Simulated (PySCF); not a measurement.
Input of a run (PBE0-D3(BJ)/def2-SVP geometry optimisation, gas phase, def2 core potentials past Kr (PySCF 2.14.0)), started from GFN2-xTB:
```
{"job": {"xc": "PBE0", "basis": "def2-SVP", "d3": "d3bj", "grid": 1, "maxiter": 40, "shake": 0.03, "kind": "geom"}, "charge": 0, "multiplicity": 1}
Al     0.082090    -0.054040    -2.816280
Sb    -0.011850    -0.022050    -0.171560
C      1.072180     1.470490     0.872220
C     -1.762960     0.242750     0.854590
C      0.703110    -1.757480     0.863840
H      1.008880     1.352500     1.961100
H      0.806320     2.458100     0.621860
H      2.226490     1.409670     0.614020
H     -2.313100     1.199420     0.638440
H     -2.543550    -0.573940     0.613540
H     -1.730430     0.208220     1.964700
H      0.144950    -2.599370     0.620350
H      1.667170    -1.883560     0.616110
H      0.566990    -1.575790     1.986240
F      1.644840    -0.018790    -3.057780
F     -0.785600     1.492570    -3.024070
F     -0.804080    -1.349270    -3.097080
```

Output (energies in Eh, forces in Eh/bohr):
```
step   0  E = -901.21292598  max force = 0.084208
step   1  E = -901.25066003  max force = 0.026562
step   2  E = -901.25346812  max force = 0.004359
step   3  E = -901.25391658  max force = 0.001991
step   4  E = -901.25407676  max force = 0.001520
step   5  E = -901.25414803  max force = 0.001083
step   6  E = -901.25417096  max force = 0.000500
step   7  E = -901.25417588  max force = 0.000405
optimisation converged
```

Task: Summarise the run.

Result: The energy falls by 108.3 kJ/mol over 8 energy and gradient evaluations, the largest force component goes from 0.0842 to 4.0e-04 Eh/bohr, and the atoms move by 0.098 Å rms after alignment. The bond that changes most is Al1–F16 (ends: aluminium bonded to 3 F and Sb; fluorine bonded to Al), which shortens by 0.115 Å. Bonds longer at the end by more than 0.005 Å: 8 of 16; shorter: 7. Among the angles that change most is Sb2–C4–H11, from 118.2° to 110.3°. The energy never rose by more than 1e-6 Eh on the way. The first step brought 91 % of the lowering.

Task: What are the final bond lengths?

Result: Al1–Sb2 2.715 Å, Al1–F15 1.669 Å, Al1–F16 1.670 Å, Al1–F17 1.669 Å, Sb2–C3 2.136 Å, Sb2–C4 2.136 Å, Sb2–C5 2.137 Å, C3–H6 1.099 Å, C3–H7 1.099 Å, C3–H8 1.099 Å, C4–H9 1.099 Å, C4–H10 1.099 Å, C4–H11 1.099 Å, C5–H12 1.099 Å, C5–H13 1.099 Å, C5–H14 1.099 Å. Numbering counts from 1 in the input's order; the species is `[CH3][Sb]([CH3])([CH3])->[Al]([F])([F])[F]` (Al(SbMe3)F3).

The run used 173 basis functions and 52 SCF cycles in all. Hardware: one thread, Arm Neoverse V2 (aarch64), no GPU, shared host. Cost: 2.5 min wall, 0.79 GiB resident at most.

PBE0-D3(BJ)/def2-SVP frequencies: not computed here.
